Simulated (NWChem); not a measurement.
```json
[
 {"": "A", "SMILES": "[Sn]([SH])[SiH3]", "formula": "SnSiH4S, singlet", "geometry optimised at": "PBE0/def2-SVP"},
 {"": "B", "SMILES": "[O+]#[C-]->[CuH]", "formula": "CHCuO", "geometry optimised at": "PBE0/def2-SVP"},
 {"": "C", "SMILES": "[OH][In]([OH])[OH]", "formula": "InH3O3", "geometry optimised at": "PBE0/def2-SVP"},
 {"": "D", "SMILES": "[OH][Sb]([OH])[OH]", "formula": "SbH3O3", "geometry optimised at": "PBE0/def2-SVP"}
]
```

Task: Rank by lowest singlet excitation energy, lowest first, as NWChem gives it at PBE0/def2-SVPD, TDA; def2 core potentials past Kr. Flexible species stand in one conformer each, which need not be the lowest.

Result: A (2.45 eV), B (3.12 eV), C (5.00 eV), D (6.01 eV)
